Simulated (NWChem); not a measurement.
```
            SMILES           formula       geometry optimised at
-  ---------------  ----------------  --------------------------
A     C1(CCC=1F)Cl           C4H4ClF         PBE-D3(BJ)/def2-SVP
B        OC[SiH2]O           CH6O2Si               PBE0/def2-SVP
C   O=C[Si](O)(O)O           CH4O4Si  B3LYP/6-31G* (spherical d)
D  [CH3][Ge][SiH3]  CH6GeSi, singlet         PBE-D3(BJ)/def2-SVP
```

Q: Rank by dipole moment, lowest first, as NWChem gives it at B97-D/def2-SVP. Flexible species stand in one conformer each, which need not be the lowest.

A: D (1.16 D), C (1.69 D), A (1.94 D), B (2.97 D)
